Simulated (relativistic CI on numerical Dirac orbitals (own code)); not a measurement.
# One change at a time: Fr13+

Base calculation: Dirac-Coulomb-Breit CI, KLI orbitals optimised for each configuration, model QED, unscaled Slater integrals.

Configurations in the expansion (outside the closed core [Kr] 4d10 4f14): 5s²5p⁶5d⁶, 5s²5p⁶5d⁵5f, 5s²5p⁵5d⁷, 5s²5p⁶5d⁵6s, 5s²5p⁶5d⁵6p, 5s²5p⁶5d⁵5g, 5s5p⁶5d⁷, 5s²5p⁶5d⁴6s6p, 5s²5p⁵5d⁶5f, 5s²5p⁶5d⁴5f6s, 5s²5p⁶5d⁵7s, 5s²5p⁵5d⁶5g, 5s²5p⁵5d⁶6s, 5s²5p⁶5d⁵7p, 5s²5p⁶5d⁵8s, 5s²5p⁶5d⁴6s², 5s²5p⁶5d³5f6s², 5s²5p⁶5d³6s²6p, 5s²5p⁶5d³5g6s², 5p⁶5d⁸, 5p⁵5d⁹, 5s5p⁶5d⁵6s², 5s5p⁶5d⁴5f6s², 5s5p⁶5d⁴6s²6p, 5s5p⁶5d⁴5g6s². Double excitations out of closed p, d and f shells are left out; levels of such configurations are missing from the list, as are those of other unlisted configurations, and high levels can miss mixing partners. These lack a partner that the ground configuration has and come out too high: 5s²5p⁵5d⁶5f, 5s²5p⁵5d⁶5g, 5s²5p⁵5d⁶6s.

Variants: (1) P86 correlation estimate; (2) only the first 3 configurations; (3) non-relativistic limit. Shifts of the energy above 5s²5p⁶5d⁶ ⁵D4, in cm⁻¹, for the lowest level and the first level of each name with at least 55 % of one term (blank where a level changes its place among those of its configuration and J or its character, or is not in the variant):

| Level | Base | Δ(1) | Δ(2) | Δ(3) |
| --- | --- | --- | --- | --- |
| 5s²5p⁶5d⁶ ⁵D4 | 0 | 0 | 0 | 0 |
| 5s²5p⁶5d⁶ ⁵D3 | 34408 | 0 | -137 | -34408 |
| 5s²5p⁶5d⁶ ⁵D1 | 42178 | -2 | -835 | -42178 |
| 5s²5p⁶5d⁶ ³G5 | 53287 | +6 | +1586 |  |
| 5s²5p⁶5d⁶ ³H6 | 53535 | +5 | +1997 | -25449 |
| 5s²5p⁶5d⁶ ³P0 | 83628 | +15 | +759 | -49117 |
| 5s²5p⁶5d⁶ ³H5 | 99601 | +4 | +1087 |  |
| 5s²5p⁶5d⁶ ¹I6 | 106086 | +5 | +1816 | -63666 |
| 5s²5p⁶5d⁶ ³P1 | 117532 | +13 | +869 |  |
| 5s²5p⁶5d⁶ ¹G4 | 120478 | +13 | +1214 | -71500 |
| 5s²5p⁶5d⁵6s ⁵G6 | 556219 | +7013 |  |  |

At this charge energies of transitions that change n are usually good to better than 1 %, and those within a shell (Δn = 0) to a few per cent. Terms inside the open d or f shell come out 10 to 20 % too wide with unscaled integrals. Levels and lines within the n = 5 or 6 shells can be off by up to 10 % or somewhat more, and those that change n by about 2 %, since core polarisation is missing.

Ionisation energy from the two ground configurations alone: base 268.901 eV; P86 correlation estimate 270.635 eV. The NIST ASD value (theoretical) is 269 eV.

LS names give the leading component of a level, which can be under half, so a name can repeat, a term be missing and a line seem to break the LS rules.

Run times: 4 timed runs behind this took 0.89 to 16 s of wall time each, on one thread of Arm Neoverse V1. The hosts were shared with other jobs.
